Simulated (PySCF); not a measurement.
Computed with PBE-D3(BJ)/def2-TZVP // r2SCAN-D4/def2-TZVP run with PySCF 2.14.0. All species are isolated molecules in the gas phase. 

Reference species (SMILES): `[H]/[C]=C/C#N` (neutral, multiplicity 2).

dipole moment: 4.15 D

Changed species: `C=[C]C#N` (H atom removed from C2; the reference has H atom removed from C1).

Problem. Give the shifts of the dipole moment.

Solution. the dipole moment falls by 0.28 D, to 3.87 D.
